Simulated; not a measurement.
The dubnium ion Db+, 104 electrons, occupied as [Rn] 5f14 6d2 7s2 (the NIST ground configuration). Method: scalar-relativistic Kohn-Sham, revPBE, spin-polarised, spherical densities, point nucleus; open shells are filled with parallel spins first (spin-orbit coupling, left out, can overturn this in heavy ions); computed with a radial shooting solver on a logarithmic mesh with Libxc functionals.

Radial electron density D(r) = 4 pi r^2 rho(r):

r (bohr),D(r) (e/bohr),spin D(r)
0.0007768,36.01,-0.00000299
0.001078,51.32,-0.00000473
0.001485,70.74,-0.00000785
0.002062,94.90,-0.0000144
0.002839,120.6,-0.0000289
0.003941,144.5,-0.0000640
0.005471,158.8,-0.000147
0.007534,157.7,-0.000323
0.01046,144.0,-0.000652
0.0144,136.6,-0.00101
0.01999,158.6,-0.000549
0.02776,202.0,0.00351
0.03822,212.3,0.0156
0.05306,177.4,0.0363
0.07307,181.7,0.0444
0.1014,212.2,0.0118
0.1408,160.2,-0.0114
0.1939,147.3,0.0494
0.2692,151.1,0.0416
0.3707,77.94,0.0112
0.5146,61.38,0.151
0.7144,50.16,-0.0105
0.9839,27.63,0.0728
1.366,13.41,0.809
1.881,5.189,1.12
2.611,2.065,0.707
3.625,0.7402,0.215
4.991,0.1319,0.0278
6.929,0.007591,0.00117
9.542,0.0001032,0.0000137

D(r) has 5 maxima, at r = 0.00627, 0.0344, 0.0990, 0.237, 0.544 bohr, and minima at 0.0137, 0.0613, 0.171, 0.468 bohr, inside which lie 1.79, 10.64, 30.27, 63.20 electrons.

The run behind this took 0.48 s of wall time on one thread (processor not recorded).
